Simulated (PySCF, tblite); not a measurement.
Isomers of C4H5FNP. All values are computed: GFN2-xTB (tblite) harmonic vibrations without scaling, gas phase. This tight-binding method is rough: wavenumbers can miss measured ones by several per cent, in bad cases by 10 to 20. One conformer each.

Electronic energies: PBE0/pcSseg-1 single points on the GFN2-xTB geometries (PySCF, gas phase).

```json
{"SMILES": "C/C(F)=P\\CC#N", "electronic energy, lowest = 0 (kJ/mol)": "131.9"}
{"SMILES": "Cc1c[nH]c(F)p1", "electronic energy, lowest = 0 (kJ/mol)": "15.2"}
{"SMILES": "Cc1[nH]c(F)cp1", "electronic energy, lowest = 0 (kJ/mol)": "0.0"}
```

How do GFN2-xTB zero-point energies change the relative energies?

| SMILES | ZPE (kJ/mol) | of it from modes above 1550 cm⁻¹ | electronic (kJ/mol) | with ZPE, lowest = 0 (kJ/mol) | lowest mode (cm⁻¹) | rings |
| --- | --- | --- | --- | --- | --- | --- |
| Cc1[nH]c(F)cp1 | 221.6 | 102.7 | 0.0 | 0.0 | 117 | 1 |
| Cc1c[nH]c(F)p1 | 221.5 | 102.7 | 15.2 | 15.0 | 23 | 1 |
| C/C(F)=P\CC#N | 212.6 | 103.7 | 131.9 | 122.9 | 37 | 0 |

The zero-point energies span 9.0 kJ/mol, from `C/C(F)=P\CC#N` to `Cc1[nH]c(F)cp1`. The order is unchanged.

And how do the electronic energies of GFN2-xTB itself compare?

`Cc1[nH]c(F)cp1` 0.0; `Cc1c[nH]c(F)p1` 11.1; `C/C(F)=P\CC#N` 182.8 kJ/mol, lowest = 0. Against the energies above, taken from the same isomer `Cc1[nH]c(F)cp1`, the largest difference is 50.9 kJ/mol.

Time and hardware: 3 of the runs behind this (PBE0/pcSseg-1 NMR shielding; inputs of 12 atoms) needed 50 to 58 s of wall time each, on one thread (processor not recorded).
